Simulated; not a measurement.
Someone proposes this structure and relaxes it. FeS, multiplicity 1.

```xyz
2

Fe    -0.0014     0.0107    -1.0336
S      0.0014    -0.0107     1.0336
```
Charge 0, spin multiplicity 1.

Task: What does the optimisation end at, by r2SCAN/def2-TZVP, unrestricted?

Result: After 4 energy evaluations the energy has fallen by 11.86 kJ/mol and the intended bonds are there. The end point (C∞v): minimum.

Final geometry:
Bond lengths (Å): Fe1–S2 1.957.

At this level the state lies 106.9 kJ/mol above the end found at multiplicity 5. With <S²> = 1.69, this M_S = 0 solution mixes singlet and higher spin states and is not a pure singlet. Bonds are judged by distance (1.2 times the sum of covalent radii, 1.32 for bridging hydrogen, 1.5 where pieces are held stiffly; atoms across a flat four-ring of two O, N, S or halogen bridges, and doubly bridged s-block atoms, are not joined).
